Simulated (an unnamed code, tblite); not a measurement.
Cost and result up the ladder for Sn(SH)Me3 (C3H10SSn) (15 atoms). Charge 0, multiplicity 1. Geometry: PBE-D4/def2-SVP.

Cartesian coordinates in Å:
```
Sn -0.066 0.068 -0.237
S -0.397 1.219 -2.393
H 0.364 2.289 -2.028
C 2.043 -0.396 0.002
H 2.191 -1.014 0.910
H 2.630 0.537 0.101
H 2.399 -0.954 -0.885
C -1.265 -1.730 -0.412
H -1.239 -2.291 0.543
H -0.867 -2.372 -1.220
H -2.313 -1.462 -0.645
C -0.777 1.360 1.359
H -1.821 1.661 1.152
H -0.146 2.266 1.426
H -0.736 0.820 2.326
```

The unnamed code on 2 threads of AMD EPYC 7R13 on a shared host; xTB runs through tblite. Times are rough, summed over both states, and most runs start from the orbitals of an earlier one. PBE0-D4/def2-TZVP serves as the yardstick here, not as an exact answer. The other state is a triplet.

In the def2 sets Sn takes a core potential; there is no spin–orbit coupling. The xTB rows come from tblite.

xTB has no spin-polarisation term.

```json
{"level": "r2SCAN-D4/def2-TZVP (with forces)", "functions": "240", "vertical triplet (eV)": "4.98", "difference from PBE0-D4/def2-TZVP (eV)": "-0.11"}
{"level": "GFN2-xTB", "functions": "40", "vertical triplet (eV)": "3.78", "difference from PBE0-D4/def2-TZVP (eV)": "-1.31"}
{"level": "PBE0-D4/def2-TZVP", "functions": "240", "vertical triplet (eV)": "5.09", "difference from PBE0-D4/def2-TZVP (eV)": "0.00"}
{"level": "PBE-D4/def2-TZVP", "functions": "240", "vertical triplet (eV)": "4.76", "difference from PBE0-D4/def2-TZVP (eV)": "-0.33"}
{"level": "GFN1-xTB", "functions": "50", "vertical triplet (eV)": "4.48", "difference from PBE0-D4/def2-TZVP (eV)": "-0.61"}
```

(1) Estimate how long each takes.

## Answers

(1) PBE-D4/def2-TZVP 14 s; PBE0-D4/def2-TZVP 30 s; r2SCAN-D4/def2-TZVP (with forces) 31 s. On shared hardware such times vary by a factor of up to 3.

Wall-clock times with 15 atoms in the input: PBE-D4/def2-TZVP single point in the unnamed code (2 runs), 3.6 to 10 s each on 2 threads; PBE0-D4/def2-TZVP single point in the unnamed code (2 runs), 6.5 to 24 s each on 2 threads; r2SCAN-D4/def2-TZVP single point in the unnamed code (2 runs), 9.5 to 21 s each on 2 threads. They ran on AMD EPYC 7R13. The times give a sense of scale, and aren't a controlled comparison. The machines were shared, and the unnamed code was a development build.
